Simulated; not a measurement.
`C=C(F)CCl` and `C=C(F)[SiH3]` differ in one atom or group.

PBE0-D4/def2-TZVP geometries, multiplicity 1. Each molecule was computed in one conformer, which needn't be the lowest.

```json
{"property": "LUMO energy (B3LYP/def2-TZVPP) / eV", "`C=C(F)CCl`": "-0.78"}
{"property": "size of the dipole moment (B3LYP/def2-TZVPP) / D", "`C=C(F)CCl`": "2.33"}
{"property": "ideal-gas entropy at 298 K and 1 bar (rigid rotor, harmonic PBE0-D4/def2-TZVP) / J/(mol·K)", "`C=C(F)CCl`": "315"}
{"property": "HOMO–LUMO gap (ωB97M-V/def2-TZVPP) / eV", "`C=C(F)CCl`": "11.73"}
{"property": "HOMO energy (PBE0/def2-TZVPP) / eV", "`C=C(F)CCl`": "-7.87"}
{"property": "LUMO energy (PBE/def2-TZVPP) / eV", "`C=C(F)CCl`": "-1.56"}
```

Problem. Give the same properties after the change, and the shifts. (An estimate is asked.)

Solution. The program gave:
| property | `C=C(F)[SiH3]` | shift |
| --- | --- | --- |
| LUMO energy (B3LYP/def2-TZVPP) / eV | -0.64 | 0.14 |
| size of the dipole moment (B3LYP/def2-TZVPP) / D | 1.33 | -1.00 |
| ideal-gas entropy at 298 K and 1 bar (rigid rotor, harmonic PBE0-D4/def2-TZVP) / J/(mol·K) | 307 | -8 |
| HOMO–LUMO gap (ωB97M-V/def2-TZVPP) / eV | 11.77 | 0.04 |
| HOMO energy (PBE0/def2-TZVPP) / eV | -7.82 | 0.05 |
| LUMO energy (PBE/def2-TZVPP) / eV | -1.40 | 0.16 |

With PBE0 the HOMO rises by 0.05 eV and the LUMO rises by 0.12 eV, so the gap widens by about 0.07 eV. PBE moves the HOMO by 0.04 eV and ωB97M-V by 0.03 eV. Dipoles are sizes alone; their direction can turn.

B3LYP here is the variant with VWN-RPA as its local correlation; programs differ in this.

Positive LUMOs are unbound, so they and the gaps depend on the basis.

Wall-clock times of runs on species here (9 atoms): PBE0-D4/def2-TZVPP single point (2 runs), 2.3 to 12 s each; B97M-V/def2-TZVPP single point (2 runs), 7.5 to 29 s each; wB97M-V/def2-TZVPP single point (2 runs), 9.5 to 31 s each; PBE0-D4/def2-TZVP relaxation (2 runs), 22 s to 2.5 min each; PBE0-D4/def2-TZVP vibrational analysis (2 runs), 94 s to 6.2 min each. They ran on 2 threads of Arm Neoverse V2 or Intel Xeon at 2.5 GHz. The hosts were shared, and the program was a development build.
